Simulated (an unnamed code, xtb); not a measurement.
One start relaxed at several levels (xtb for GFN2-xTB, else the unnamed code in def2-TZVP; correlated levels with the program's default frozen cores; the unnamed code runs restricted): CH7NSi (intended: SMILES C[SiH2]N), positions of C1 and Si2 exchanged.

```xyz
10

C      0.4975    -0.3806    -0.1974
Si    -0.4432     1.1479    -0.7102
N     -0.3982    -1.2257     1.1001
H      0.1123     1.6703    -1.5158
H     -1.4471     0.8566    -1.0815
H     -0.5531     1.8242     0.1623
H      1.8279     0.0062     0.2954
H      0.6436    -1.2754    -1.3548
H      0.1845    -2.0451     1.3826
H     -0.4240    -0.5782     1.9193
```
Charge 0, spin multiplicity 1.

MP2 started from a stationary point reached with PBE0/def2-TZVP. Bonds are judged by distance (1.2 times the sum of covalent radii, 1.32 for bridging hydrogen, 1.5 where pieces are held stiffly; atoms across a flat four-ring of two O, N, S or halogen bridges, and doubly bridged s-block atoms, are not joined).

| level | first stationary point | lowering from it (kcal/mol) | final structure | point group | C–N bonds (Å) | C–Si bonds (Å) | C–H bonds (Å) | lowest mode (cm⁻¹) | rough cost (core-s, shared machine) |
|---|---|---|---|---|---|---|---|---|---|
| GFN2-xTB | minimum | 0.0 | NC[SiH3] | C1 | 1.459 | 1.906 | 1.093 to 1.102 | 122 | - |
| PBE | minimum | 0.0 | NC[SiH3] | C1 | 1.471 | 1.896 | 1.103 to 1.110 | 152 | 100 |
| PBE0 | minimum | 0.0 | NC[SiH3] | C1 | 1.458 | 1.884 | 1.095 to 1.102 | 156 | 100 |
| MP2 | minimum | 0.0 | NC[SiH3] | C1 | … | … | … | … | 300 (from a pre-relaxed start) |

Estimate the withheld MP2 entries.


- MP2, C–N bonds (Å): 1.470
- MP2, C–Si bonds (Å): 1.885
- MP2, C–H bonds (Å): 1.094 to 1.099
- MP2, lowest mode (cm⁻¹): 169

GFN2-xTB: Another start of this set ends 22.3 kcal/mol lower at this level (the intended structure, SMILES C[SiH2]N; C1).
PBE: Another start of this set ends 32.1 kcal/mol lower at this level (the intended structure, SMILES C[SiH2]N; C1).
PBE0: Another start of this set ends 33.1 kcal/mol lower at this level (the intended structure, SMILES C[SiH2]N; C1).
MP2: Another start of this set ends 35.6 kcal/mol lower at this level (the intended structure, SMILES C[SiH2]N; C1).
